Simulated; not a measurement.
Nudged elastic band run: C$_{2}$H$_{4}$BFO$_{2}$

Input file:

```yaml
crystal:
  periodic: [false, false, false]
  atoms:
    - { symbol: C, position_ang: [-0.537723, -1.548865, -0.166053] }
    - { symbol: O, position_ang: [-0.267639, -0.256696, -0.739103] }
    - { symbol: C, position_ang: [0.581238, 0.536706, -0.059738] }
    - { symbol: O, position_ang: [-0.148545, 1.544797, 1.10946] }
    - { symbol: B, position_ang: [0.381418, 2.056145, 0.005938] }
    - { symbol: F, position_ang: [0.52798, 3.259413, -0.545474] }
    - { symbol: H, position_ang: [-1.088425, -2.129812, -0.929414] }
    - { symbol: H, position_ang: [0.406997, -2.077579, 0.092516] }
    - { symbol: H, position_ang: [-1.162355, -1.446344, 0.746527] }
    - { symbol: H, position_ang: [1.390254, 0.011135, 0.48844] }
basis:
  gaussian: { orbitals: def2-SVP }
hamiltonian:
  xc: revpbe
neb:
  order_check: false
  images: 7
  f_tol: 0.05
  max_iterations: 60
  final_atoms:
    - { symbol: C, position_ang: [-0.63415377, -1.52008581, -0.0170968] }
    - { symbol: O, position_ang: [-0.67677006, -0.14618953, -0.44471136] }
    - { symbol: C, position_ang: [0.46366046, 0.55748646, -0.31898021] }
    - { symbol: O, position_ang: [0.6639483, 1.34624217, 1.18147554] }
    - { symbol: B, position_ang: [0.45371748, 2.04096905, 0.07096561] }
    - { symbol: F, position_ang: [0.3219561, 3.31970107, -0.27593183] }
    - { symbol: H, position_ang: [0.23250278, -2.05303398, -0.46794831] }
    - { symbol: H, position_ang: [-0.56633153, -1.58094293, 1.08964677] }
    - { symbol: H, position_ang: [-1.57459135, -1.99245286, -0.35713007] }
    - { symbol: H, position_ang: [1.39926159, -0.02279364, -0.45719034] }
  initial_path:
    images:
      - { positions_ang: [[-0.537723, -1.548865, -0.166053], [-0.267639, -0.256696, -0.739103], [0.581238, 0.536706, -0.059738], [-0.148545, 1.544797, 1.10946], [0.381418, 2.056145, 0.005938], [0.52798, 3.259413, -0.545474], [-1.088425, -2.129812, -0.929414], [0.406997, -2.077579, 0.092516], [-1.162355, -1.446344, 0.746527], [1.390254, 0.011135, 0.48844]] }
      - { positions_ang: [[-0.53089799, -1.50457153, -0.19686981], [-0.40496691, -0.2365607, -0.42998955], [0.52748894, 0.53075748, 0.12677479], [-0.05203664, 1.59677182, 1.12987837], [0.42829733, 1.98957119, -0.05289016], [0.47591722, 3.02097229, -0.79504743], [-1.08595925, -1.90776117, -1.00359529], [0.45295015, -1.89940974, -0.0639246], [-1.08830348, -1.646226, 0.62693548], [1.36071063, 0.00535635, 0.66182721]] }
      - { positions_ang: [[-0.52407297, -1.46027807, -0.22768663], [-0.54229483, -0.21642539, -0.12087611], [0.47373988, 0.52480897, 0.31328758], [0.04447172, 1.64874664, 1.15029674], [0.47517665, 1.92299738, -0.11171831], [0.42385444, 2.78253157, -1.04462085], [-1.0834935, -1.68571033, -1.07777658], [0.4989033, -1.72124047, -0.22036521], [-1.01425196, -1.84610801, 0.50734396], [1.33116727, -0.00042229, 0.83521441]] }
      - { positions_ang: [[-0.51724796, -1.4159846, -0.25850344], [-0.67962274, -0.19629009, 0.18823734], [0.41999081, 0.51886045, 0.49980037], [0.14098008, 1.70072146, 1.1707151], [0.52205598, 1.85642357, -0.17054647], [0.37179166, 2.54409086, -1.29419428], [-1.08102775, -1.4636595, -1.15195787], [0.54485646, -1.54307121, -0.37680581], [-0.94020044, -2.04599001, 0.38775245], [1.3016239, -0.00620094, 1.00860162]] }
      - { positions_ang: [[-0.51042295, -1.37169113, -0.28932025], [-0.81695065, -0.17615479, 0.49735079], [0.36624175, 0.51291193, 0.68631316], [0.23748844, 1.75269629, 1.19113347], [0.5689353, 1.78984976, -0.22937463], [0.31972888, 2.30565015, -1.54376771], [-1.078562, -1.24160866, -1.22613916], [0.59080961, -1.36490194, -0.53324642], [-0.86614892, -2.24587201, 0.26816093], [1.27208054, -0.01197959, 1.18198882]] }
      - { positions_ang: [[-0.54135565, -1.4087898, -0.22126439], [-0.7819055, -0.16866347, 0.26183525], [0.39059643, 0.52405556, 0.43498982], [0.3441034, 1.65108276, 1.18871899], [0.54013085, 1.85262958, -0.15428957], [0.32028569, 2.55916288, -1.22680874], [-0.7507958, -1.44446499, -1.03659145], [0.30152432, -1.41891219, -0.12752312], [-1.04325953, -2.18251723, 0.11183818], [1.3038758, -0.0146831, 0.77219403]] }
      - { positions_ang: [[-0.57228836, -1.44588847, -0.15320853], [-0.74686036, -0.16117216, 0.02631972], [0.41495111, 0.53519919, 0.18366647], [0.45071837, 1.54946923, 1.1863045], [0.51132639, 1.9154094, -0.07920451], [0.32084249, 2.81267561, -0.90984977], [-0.42302961, -1.64732132, -0.84704373], [0.01223904, -1.47292244, 0.27820018], [-1.22037014, -2.11916244, -0.04448457], [1.33567106, -0.01738661, 0.36239924]] }
      - { positions_ang: [[-0.60322107, -1.48298714, -0.08515266], [-0.71181521, -0.15368084, -0.20919582], [0.43930578, 0.54634283, -0.06765687], [0.55733333, 1.4478557, 1.18389002], [0.48252194, 1.97818923, -0.00411945], [0.3213993, 3.06618834, -0.5928908], [-0.09526341, -1.85017765, -0.65749602], [-0.27704624, -1.52693268, 0.68392347], [-1.39748075, -2.05580765, -0.20080732], [1.36746633, -0.02009012, -0.04739555]] }
      - { positions_ang: [[-0.63415377, -1.52008581, -0.0170968], [-0.67677006, -0.14618953, -0.44471136], [0.46366046, 0.55748646, -0.31898021], [0.6639483, 1.34624217, 1.18147554], [0.45371748, 2.04096905, 0.07096561], [0.3219561, 3.31970107, -0.27593183], [0.23250278, -2.05303398, -0.46794831], [-0.56633153, -1.58094293, 1.08964677], [-1.57459135, -1.99245286, -0.35713007], [1.39926159, -0.02279364, -0.45719034]] }
```

Launched with:

```bash
$ dft run input.yaml --threads 2 --pin off --max-ram 3072MiB --backend cpu --events-out ev --progress --plain --runs-dir out
```

Output, in part (warnings, iteration lines, the closing report on the highest movable image, with atoms numbered from 0):

```
NEB end point (image 0): max|allowed force component| = 1.078e-2 eV/Å (the criterion of neb.relax_end_points is 1.000e-2)
NEB end point (image 8): max|allowed force component| = 1.208e-2 eV/Å (the criterion of neb.relax_end_points is 1.000e-2)
NEB iter   1: max|band force component| = 3.642e1 eV/Å  barrier→ = 13.2918 eV  barrier← = 13.2917 eV  Δτ_max = 0.2000 Å  (262 SCF iters)
NEB iter   2: max|band force component| = 6.986e0 eV/Å  barrier→ = 2.5586 eV  barrier← = 2.5586 eV  Δτ_max = 0.1979 Å  (238 SCF iters)
NEB iter   3: max|band force component| = 3.764e0 eV/Å  barrier→ = 0.9324 eV  barrier← = 0.9324 eV  Δτ_max = 0.1939 Å  (230 SCF iters)
NEB iter   4: max|band force component| = 1.153e0 eV/Å  barrier→ = 0.5046 eV  barrier← = 0.5046 eV  Δτ_max = 0.1988 Å  (221 SCF iters)
NEB iter   5: max|band force component| = 9.810e-1 eV/Å  barrier→ = 0.4614 eV  barrier← = 0.4614 eV  Δτ_max = 0.1996 Å  (223 SCF iters)
NEB iter   6: max|band force component| = 8.536e-1 eV/Å  barrier→ = 0.4258 eV  barrier← = 0.4257 eV  Δτ_max = 0.1996 Å  (233 SCF iters)
NEB iter   7: max|band force component| = 4.443e-1 eV/Å  barrier→ = 0.3555 eV  barrier← = 0.3555 eV  CI = image 4  Δτ_max = 0.1987 Å  (231 SCF iters)
NEB iter   8: max|band force component| = 5.738e-1 eV/Å  barrier→ = 0.2894 eV  barrier← = 0.2894 eV  CI = image 4  Δτ_max = 0.1000 Å  (236 SCF iters)
NEB iter   9: max|band force component| = 6.826e-1 eV/Å  barrier→ = 0.2686 eV  barrier← = 0.2686 eV  CI = image 4  Δτ_max = 0.0506 Å  (215 SCF iters)
NEB iter  10: max|band force component| = 9.869e-1 eV/Å  barrier→ = 0.2569 eV  barrier← = 0.2568 eV  CI = image 4  Δτ_max = 0.0250 Å  (218 SCF iters)
NEB iter  11: max|band force component| = 4.597e-1 eV/Å  barrier→ = 0.2451 eV  barrier← = 0.2450 eV  CI = image 4  Δτ_max = 0.0499 Å  (222 SCF iters)
NEB iter  12: max|band force component| = 4.457e-1 eV/Å  barrier→ = 0.2302 eV  barrier← = 0.2302 eV  CI = image 4  Δτ_max = 0.0997 Å  (222 SCF iters)
NEB iter  13: max|band force component| = 4.151e-1 eV/Å  barrier→ = 0.2038 eV  barrier← = 0.2038 eV  CI = image 4  Δτ_max = 0.1993 Å  (209 SCF iters)
NEB iter  14: max|band force component| = 4.477e-1 eV/Å  barrier→ = 0.1579 eV  barrier← = 0.1579 eV  CI = image 4  Δτ_max = 0.2000 Å  (222 SCF iters)
NEB iter  15: max|band force component| = 4.583e-1 eV/Å  barrier→ = 0.1119 eV  barrier← = 0.1119 eV  CI = image 4  Δτ_max = 0.2000 Å  (235 SCF iters)
NEB iter  16: max|band force component| = 4.506e-1 eV/Å  barrier→ = 0.0539 eV  barrier← = 0.0539 eV  CI = image 4  Δτ_max = 0.2000 Å  (231 SCF iters)
NEB iter  17: max|band force component| = 2.264e0 eV/Å  barrier→ = 0.1997 eV  barrier← = 0.1997 eV  CI = image 5  Δτ_max = 0.1006 Å  (240 SCF iters)
NEB iter  18: max|band force component| = 1.608e0 eV/Å  barrier→ = 0.0516 eV  barrier← = 0.0516 eV  CI = image 2  Δτ_max = 0.1003 Å  (222 SCF iters)
NEB iter  19: max|band force component| = 1.341e0 eV/Å  barrier→ = 0.0516 eV  barrier← = 0.0516 eV  CI = image 2  Δτ_max = 0.0979 Å  (218 SCF iters)
NEB iter  20: max|band force component| = 1.517e0 eV/Å  barrier→ = 0.0518 eV  barrier← = 0.0517 eV  CI = image 2  Δτ_max = 0.1953 Å  (216 SCF iters)
NEB iter  21: max|band force component| = 5.661e-1 eV/Å  barrier→ = 0.0625 eV  barrier← = 0.0625 eV  CI = image 4  Δτ_max = 0.1108 Å  (222 SCF iters)
NEB iter  22: max|band force component| = 9.749e-1 eV/Å  barrier→ = 0.0496 eV  barrier← = 0.0496 eV  CI = image 2  Δτ_max = 0.2000 Å  (215 SCF iters)
NEB iter  23: max|band force component| = 3.432e-1 eV/Å  barrier→ = 0.0512 eV  barrier← = 0.0511 eV  CI = image 2  Δτ_max = 0.0697 Å  (221 SCF iters)
NEB iter  24: max|band force component| = 1.916e-1 eV/Å  barrier→ = 0.0515 eV  barrier← = 0.0515 eV  CI = image 2  Δτ_max = 0.0178 Å  (221 SCF iters)
NEB iter  25: max|band force component| = 9.747e-2 eV/Å  barrier→ = 0.0515 eV  barrier← = 0.0515 eV  CI = image 2  Δτ_max = 0.1995 Å  (208 SCF iters)
NEB iter  26: max|band force component| = 2.348e0 eV/Å  barrier→ = 0.2013 eV  barrier← = 0.2013 eV  CI = image 5  Δτ_max = 0.0950 Å  (213 SCF iters)
NEB iter  27: max|band force component| = 2.212e0 eV/Å  barrier→ = 0.1884 eV  barrier← = 0.1884 eV  CI = image 5  Δτ_max = 0.1002 Å  (221 SCF iters)
NEB iter  28: max|band force component| = 4.399e-1 eV/Å  barrier→ = 0.0538 eV  barrier← = 0.0538 eV  CI = image 2  Δτ_max = 0.1360 Å  (216 SCF iters)
NEB iter  29: max|band force component| = 6.261e-1 eV/Å  barrier→ = 0.0517 eV  barrier← = 0.0517 eV  CI = image 3  Δτ_max = 0.0944 Å  (219 SCF iters)
NEB iter  30: max|band force component| = 1.268e-1 eV/Å  barrier→ = 0.0516 eV  barrier← = 0.0516 eV  CI = image 3  Δτ_max = 0.0310 Å  (214 SCF iters)
NEB iter  31: max|band force component| = 7.851e-2 eV/Å  barrier→ = 0.0515 eV  barrier← = 0.0515 eV  CI = image 3  Δτ_max = 0.0327 Å  (209 SCF iters)
NEB iter  32: max|band force component| = 9.202e-2 eV/Å  barrier→ = 0.0515 eV  barrier← = 0.0515 eV  CI = image 3  Δτ_max = 0.0126 Å  (200 SCF iters)
NEB iter  33: max|band force component| = 1.505e-1 eV/Å  barrier→ = 0.0515 eV  barrier← = 0.0515 eV  CI = image 3  Δτ_max = 0.0063 Å  (192 SCF iters)
NEB iter  34: max|band force component| = 1.715e-1 eV/Å  barrier→ = 0.0515 eV  barrier← = 0.0515 eV  CI = image 3  Δτ_max = 0.0032 Å  (188 SCF iters)
NEB iter  35: max|band force component| = 4.946e-2 eV/Å  barrier→ = 0.0515 eV  barrier← = 0.0515 eV  CI = image 3  Δτ_max = 0.0000 Å  (383 SCF iters)
Total energy: -9617.13220756 eV, -353.4230899015 hartree
Atom 0 at    -0.543394    -1.580414    -0.072314 Å, force     0.000322    -0.001231     0.000382 eV/Å
Atom 1 at    -0.588266    -0.194830    -0.471564 Å, force     0.001370     0.002667    -0.000364 eV/Å
Atom 2 at     0.479328     0.575909    -0.228525 Å, force    -0.001494    -0.000627    -0.000029 eV/Å
Atom 3 at     0.386578     1.524561     1.242889 Å, force     0.000095    -0.000002    -0.000075 eV/Å
Atom 4 at     0.338503     2.082793     0.045466 Å, force     0.000001    -0.000266    -0.000603 eV/Å
Atom 5 at     0.207920     3.309439    -0.462246 Å, force     0.000050     0.000196     0.000369 eV/Å
Atom 6 at    -0.437482    -2.217997    -0.974996 Å, force    -0.000073    -0.000253     0.000240 eV/Å
Atom 7 at     0.293119    -1.776485     0.629731 Å, force    -0.000244    -0.000281    -0.000132 eV/Å
Atom 8 at    -1.501410    -1.819519     0.429736 Å, force     0.000027    -0.000250     0.000100 eV/Å
Atom 9 at     1.448303     0.045443    -0.135079 Å, force    -0.000055     0.000046     0.000111 eV/Å
Dipole moment:     0.091952    -0.720049    -0.194929 e Å
```

The run converged. A vibrational analysis at the climbing image gives one clearly imaginary mode, 143i cm⁻¹: a first-order saddle point.

Final band (atoms are numbered from 1 in the order of the input):

```json
{"image": "0", "path coordinate (Å)": "0.00", "energy (kcal/mol)": "0.0", "dihedral H8–C1–O2–C3 (°)": "-50"}
{"image": "1", "path coordinate (Å)": "0.49", "energy (kcal/mol)": "0.3", "dihedral H8–C1–O2–C3 (°)": "-30"}
{"image": "2", "path coordinate (Å)": "0.98", "energy (kcal/mol)": "0.9", "dihedral H8–C1–O2–C3 (°)": "-8"}
{"image": "3", "path coordinate (Å)": "1.47", "energy (kcal/mol)": "1.2", "dihedral H8–C1–O2–C3 (°)": "15"}
{"image": "4", "path coordinate (Å)": "1.79", "energy (kcal/mol)": "1.1", "dihedral H8–C1–O2–C3 (°)": "28"}
{"image": "5", "path coordinate (Å)": "2.10", "energy (kcal/mol)": "0.8", "dihedral H8–C1–O2–C3 (°)": "40"}
{"image": "6", "path coordinate (Å)": "2.41", "energy (kcal/mol)": "0.4", "dihedral H8–C1–O2–C3 (°)": "51"}
{"image": "7", "path coordinate (Å)": "2.73", "energy (kcal/mol)": "0.1", "dihedral H8–C1–O2–C3 (°)": "61"}
{"image": "8", "path coordinate (Å)": "3.04", "energy (kcal/mol)": "0.0", "dihedral H8–C1–O2–C3 (°)": "71"}
```

Run time: 3.5 min on 2 threads of Intel(R) Xeon(R) 6975P-C (Granite Rapids) (shared host), peak memory 0.15 GiB.
